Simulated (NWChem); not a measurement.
|  | SMILES | formula | geometry optimised at |
|---|---|---|---|
| A | [CH3][Be][O]C | C2H6BeO | PBE0/def2-SVP |
| B | CO[Se]C | C2H6OSe | PBE0/def2-SVP |
| C | CO[Te]C | C2H6OTe | PBE0/def2-SVP |
| D | [AlH2][SH] | AlH3S | PBE0/def2-SVP |

**Question.** Rank by lowest singlet excitation energy, lowest first, as NWChem gives it at B3LYP/def2-SVPD, TDA; def2 core potentials past Kr. Flexible species stand in one conformer each, which need not be the lowest.

**Answer.** C (2.95 eV), B (3.81 eV), D (5.45 eV), A (7.01 eV)
